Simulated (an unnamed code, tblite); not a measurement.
Removing and adding an electron: Ga(SeMe2)H3 (C₂H₉GaSe). Charge 0, multiplicity 1. Geometry: PBE0-D4/def2-SVP. The unnamed code, gas phase; energy differences of separate SCF runs; the oxidised species was run as a doublet alone; the reduced species was run as a doublet alone.

```
atom    x (Å)    y (Å)    z (Å)
 Ga1   0.7611   1.8586  -0.6795
 Se2  -0.1662   0.1661   1.0787
  C3   0.9954  -1.3233   0.6444
  C4  -1.7191  -0.4054   0.0698
  H5   1.0892  -1.4047  -0.4468
  H6   0.5946  -2.2478   1.0802
  H7   1.9774  -1.1009   1.0820
  H8  -1.4363  -0.5505  -0.9814
  H9  -2.1264  -1.3278   0.5039
 H10  -2.4611   0.4004   0.1431
 H11   2.1617   2.1615  -0.0170
 H12  -0.3869   2.9391  -0.5858
 H13   0.7165   0.8346  -1.8916
```

The xTB rows come from tblite. LC-ωPBE has ω = 0.4 bohr⁻¹. HOMO above LUMO, or a gap near zero within one spin, warns that the state may not be the lowest or that an electron is smeared out.

Q: Estimate orbital energies and vertical ionisation energies and electron affinities at: GFN1-xTB; GFN2-xTB; PBE-D4/def2-TZVP; PBE-D4/def2-TZVPD; PBE0-D4/def2-TZVP; PBE0-D4/def2-TZVPD; LC-ωPBE/def2-TZVP; LC-ωPBE/def2-TZVPD.

A: 
| level | −HOMO (eV) | vertical IE (eV) | −LUMO (eV) | vertical EA (eV) | HOMO–LUMO gap (eV) | IE − EA (eV) | remarks |
| --- | --- | --- | --- | --- | --- | --- | --- |
| GFN1-xTB | 11.71 | 14.30 | 6.93 | 3.86 | 4.79 | 10.44 | – |
| GFN2-xTB | 10.94 | 13.45 | 6.56 | – | 4.39 | – | – |
| PBE-D4/def2-TZVP | 6.38 | 9.10 | 1.18 | – | 5.19 | – | gap within one spin near zero (+1 doublet) |
| PBE-D4/def2-TZVPD | 6.39 | – | 1.30 | -0.42 | 5.09 | – | HOMO above zero (-1 doublet), gap within one spin near zero (-1 doublet) |
| PBE0-D4/def2-TZVP | 7.51 | 9.42 | 0.27 | – | 7.24 | – | – |
| PBE0-D4/def2-TZVPD | 7.51 | – | 0.46 | -0.54 | 7.05 | – | HOMO above zero (-1 doublet) |
| LC-ωPBE/def2-TZVP | 10.10 | 9.63 | -1.98 | – | 12.08 | – | – |
| LC-ωPBE/def2-TZVPD | 10.09 | – | -1.05 | -0.76 | 11.14 | – | HOMO above zero (-1 doublet) |

   A HOMO above zero means that the electron is unbound at that level or that self-interaction error raises the level; the energy of removing that electron tells which. Raw xTB energy differences between charge states are shifted by several eV; the methods need an empirical correction for them. A negative affinity means that the extra electron isn't bound; its size then hangs on the basis.

Wall times with 13 atoms in the input: PBE-D4/def2-TZVP single point in the unnamed code (2 runs), 3.6 to 8.5 s each on 2 threads; LC-wPBE/def2-TZVP single point in the unnamed code (2 runs), 5.5 to 16 s each on 2 threads; PBE0-D4/def2-TZVP single point in the unnamed code (2 runs), 7 to 23 s each on 2 threads; PBE-D4/def2-TZVPD single point in the unnamed code (2 runs), 7.5 to 31 s each on 2 threads; LC-wPBE/def2-TZVPD single point in the unnamed code (2 runs), 9 to 50 s each on 2 threads; PBE0-D4/def2-TZVPD single point in the unnamed code (2 runs), 11 to 60 s each on 2 threads. They ran on AMD EPYC 7R13. Each time covers all that its run computed. The hosts were shared, and the unnamed code was a development build.
